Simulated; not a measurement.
Reactions of `[SiH3]O[SiH2]BS`.

Computed with an electronic-structure code on PBE0-D4/def2-TZVP structures; ΔE is electronic, products minus reactants. CCSD(T)/CBS adds triple-zeta CCSD(T) − MP2 to the extrapolated MP2 energy (def2 sets, frozen cores). This one scheme is used for every species. Functionals use def2-TZVPP. For Se outer-core shells are correlated without core-valence functions, which leaves a few kJ/mol of doubt a bond. Scalar relativity is left out up to krypton. One conformer a species, not always the lowest.

| reaction | CCSD(T)/CBS(def2) (kJ/mol) |
| --- | --- |
| `[SiH3]O[SiH2]BS` + `[CH3][Al]([Cl])[O][SiH3]` → `[CH3][Al]([Cl])[BH]S` + `[SiH3]O[SiH2]O[SiH3]` | 45 |
| `[SiH3]O[SiH2]BS` + `N#C[SiH3]` → `[SiH3][SiH2]BS` + `N#CO[SiH3]` | 223 |
| `[SiH3]O[SiH2]BS` + `N[SiH3]` → `[SiH3]N[SiH2]O[SiH3]` + `BS` | ? |
| `[SiH3]O[SiH2]BS` + `CSCF` → `CSBS` + `FC[SiH2]O[SiH3]` | -102 |
| `[SiH3]O[SiH2]BS` + `CC[SiH2]N` → `N[SiH2]CBS` + `C[SiH2]O[SiH3]` | ? |
| `[SiH3]O[SiH2]BS` + `N[SiH3]` → `[SiH3]O[SiH2][SiH3]` + `NBS` | -70 |
| `[SiH3]O[SiH2]BS` + `CCC` → `CC[SiH2]O[SiH3]` + `CBS` | -52 |
| `[SiH3]O[SiH2]BS` + `CN[SiH3]` → `[SiH3]N[SiH2]O[SiH3]` + `CBS` | ? |
| `[SiH3]O[SiH2]BS` + `CC[SeH]` → `SB[SiH2][SeH]` + `CCO[SiH3]` | 83 |
| `[SiH3]O[SiH2]BS` + `C[SiH2]C` → `C[SiH2]BS` + `C[SiH2]O[SiH3]` | -2 |

Question: Fill in the missing values. (Estimate.)

Answer: The calculation gave: `[SiH3]O[SiH2]BS` + `N[SiH3]` → `[SiH3]N[SiH2]O[SiH3]` + `BS`: -88.1 kJ/mol; `[SiH3]O[SiH2]BS` + `CC[SiH2]N` → `N[SiH2]CBS` + `C[SiH2]O[SiH3]`: -90.0 kJ/mol; `[SiH3]O[SiH2]BS` + `CN[SiH3]` → `[SiH3]N[SiH2]O[SiH3]` + `CBS`: -176.5 kJ/mol.

Largest T1 diagnostic: 0.016, for `[SiH3][SiH2]BS`.

Wall-clock times of runs on species here (5 to 15 atoms): PBE0-D4/def2-TZVPP single point (27 runs), 0.55 to 6.5 s each on 2 to 4 threads, plus one NVIDIA H100 GPU for 2 of the runs; PBE0-D4/def2-TZVP vibrational analysis (22 runs), 8 s to 6.1 min each on 2 to 4 threads. They ran on various AMD EPYC, Arm Neoverse and Intel Xeon processors (where recorded). Some hosts and some GPUs were shared, and the program was a development build.
